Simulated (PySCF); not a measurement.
**Frontier orbitals and the lowest excitations**

C₂H₈F₃NSi₂.
Z-matrix (Å and degrees, GFN2-xTB geometry), rows numbered from 1:
```
N 
Si  1  1.7257
Si  2  2.3086  1  103.02
C   3  1.9483  2  108.60  1   166.63
F   4  1.3761  3  109.93  2   -46.90
F   4  1.3711  3  110.74  2  -161.15
C   4  1.5192  3  114.16  2    76.40
F   7  1.3741  4  109.50  3   -21.73
H   1  1.0072  2  119.71  3   -52.41
H   1  1.0071  2  118.80  3   169.40
H   2  1.4639  1  103.88  3  -120.71
H   2  1.4777  1  114.89  3   122.31
H   3  1.4676  2  120.14  1   -77.18
H   3  1.4713  2  117.67  1    53.40
H   7  1.0938  4  112.05  3  -140.81
H   7  1.0931  4  109.76  3    95.88
```

Method used: TDDFT CAM-B3LYP/def2-SVPD, vertical, gas phase, core orbitals frozen in the response in PySCF 2.14.0, density-fitted response routines.

Kohn–Sham orbitals with the atoms that hold most of them (Löwdin shares over 4%, at most four atoms; ? is withheld):

| orbital | ε (eV) | atoms |
| --- | --- | --- |
| HOMO-3 | -11.15 | Si3 26%, H13 17%, Si2 16%, H14 12% |
| HOMO-2 | -10.51 | Si3 28%, Si2 18%, C4 10%, H14 9% |
| HOMO-1 | -9.92 | ? |
| HOMO | ? | N1 52%, Si2 16%, H12 10%, Si3 6% |
| LUMO | 0.34 | ? |
| LUMO+1 | 1.05 | Si3 32%, Si2 24%, H13 12%, H12 7% |
| LUMO+2 | 1.25 | Si3 23%, Si2 13%, C7 13%, F8 10% |

(1) Which atoms hold the LUMO, and with what shares?

(2) Which atoms hold the HOMO-1, and with what shares?

(3) What is the HOMO energy, and the HOMO–LUMO gap?

Answers

(1) Si2 (bonded to N, Si and 2 H) 29%; Si3 (bonded to C, Si and 2 H) 20%; N1 (bonded to Si and 2 H) 9%; H11 (bonded to Si) 7%. By element: silicon 49%, nitrogen 9%, hydrogen 7% or more.

(2) Si3 (bonded to C, Si and 2 H) 19%; C4 (bonded to C, 2 F and Si) 18%; Si2 (bonded to N, Si and 2 H) 13%; F6 (bonded to C) 13%. By element: silicon 32%, carbon 18% or more, fluorine 13% or more.

(3) ε(HOMO) = -8.94 eV; the gap is 9.28 eV (0.3411 hartree).

Task: How does S1 compare with the orbital gap of 9.28 eV?

Result: S1 is at 5.84 eV (f = 0.0035), 3.44 eV below the gap, made of HOMO→LUMO (95%). Without the coupling terms of the response equations the lowest excitation would equal the gap.

Task: Give energy, strength and leading configuration of S1 and S2, and follow the Löwdin shares of the leading atoms from the occupied to the empty orbital.

Result: 
- S1 (5.84 eV, f 0.0035), HOMO→LUMO (95%): N1 52% → 9%, Si2 16% → 29%, Si3 6% → 20%
- S2 (6.83 eV, f 0.024), HOMO→LUMO+1 (88%): N1 52% → at most 7%, Si2 16% → 24%, Si3 6% → 32%

Löwdin shares depend on the basis, the more so with diffuse functions.

One conformer stands for the species.

Cost: the TDDFT CAM-B3LYP/def2-SVPD run behind this (16 atoms in its input) needed 74 s of wall time on one thread of Arm Neoverse V2, with a peak memory of 1.1 GiB. The host was shared with other jobs.
